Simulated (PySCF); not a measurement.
Constitutional and geometric isomers with formula C3H4O. Isolated molecules, 0 K electronic values unless said otherwise. One relaxed conformer stands for each flexible species; it need not be the lowest. Strings in code marks are SMILES.

All values below come from B3LYP-D3(BJ)/def2-TZVP run with PySCF 2.14.0. All candidates: neutral, multiplicity 1. B3LYP has the VWN-RPA correlation part, as in Gaussian. 

The HOMO is -7.69 eV. The HOMO–LUMO gap comes out as 7.72 eV.

**Question.** Say which member has these values.
A. `O=C1CC1`
B. `CC1=CO1`
C. `C#COC`
D. `C#CCO`

**Answer.** D, `C#CCO`. The others give `C#COC`: -6.80 eV, 7.64 eV; `CC1=CO1`: -5.48 eV, 5.39 eV; `O=C1CC1`: -6.78 eV, 5.57 eV
